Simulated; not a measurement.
Ba+, 55 electrons, occupied as [Xe] 6s1.

All-electron calculation, Dirac Kohn-Sham, BLYP, spin-unpolarised, spherical densities, finite nucleus; Fermi nuclear charge, rms radius 4.8378 fm. Program: a radial shooting solver on a logarithmic mesh with Libxc functionals.

Energy parts (Ry):
| part | energy |
|---|---|
| total | -16279.0346 |
| kinetic | 17377.4292 |
| electron-nucleus | -39565.1527 |
| Hartree | 6306.2629 |
| exchange-correlation | -397.5740 |

Orbitals (lengths in bohr, moments of r in powers of bohr; <r^-3> diverges for s and p1/2):
orbital  occ.  eigenvalue (Ry)  <r^-3>      <r^4>   <1/r>  small-component weight
1s1/2       2        -2736.848       -  2.074e-06   60.70                4.28e-02
2s1/2       2        -432.7706       -  0.0003458   14.25                9.24e-03
2p1/2       2        -407.7305       -  0.0002187   14.24                9.27e-03
2p3/2       4        -379.6615    6297  0.0002685   12.99                8.75e-03
3s1/2       2        -91.65326       -    0.01440   5.119                2.79e-03
3p1/2       2        -81.13743       -    0.01352   5.032                2.73e-03
3p3/2       4        -75.71340    1247    0.01580   4.723                2.59e-03
3d3/2       4        -57.24703   202.6    0.01238   4.585                2.47e-03
3d5/2       6        -56.09057   185.5    0.01300   4.506                2.43e-03
4s1/2       2        -18.29562       -     0.3838   2.103                8.42e-04
4p1/2       2        -14.47340       -     0.4593   1.998                7.78e-04
4p3/2       4        -13.34053   261.1     0.5355   1.897                7.32e-04
4d3/2       4         -7.09692   34.40     0.8888   1.670                5.90e-04
4d5/2       6         -6.90450   31.21     0.9345   1.645                5.78e-04
5s1/2       2         -2.87177       -      13.43  0.8097                1.78e-04
5p1/2       2         -1.87826       -      23.70  0.7064                1.39e-04
5p3/2       4         -1.72392   35.27      28.43  0.6712                1.27e-04
5d3/2       0         -0.51781   2.027      231.7  0.4177                5.04e-05
5d5/2       0         -0.50673   1.815      247.0  0.4103                4.88e-05
6s1/2       1         -0.55727       -      637.3  0.2932                2.78e-05
6p1/2       0         -0.37525       -       1446  0.2384                1.89e-05
6p3/2       0         -0.35806   3.993       1661  0.2298                1.79e-05

The highest occupied level is 6s1/2 at -7.582 eV. The electron density at the nucleus is 3.229e+05 e/bohr^3. Summed over all electrons, <r^2> = 65.47 bohr^2, which gives a Langevin (diamagnetic) susceptibility term of -51.9 x 10^-6 cm^3/mol.

Cost: the run behind this took 0.13 s (wall time) on one thread of Arm Neoverse V2. The host was shared with other jobs.
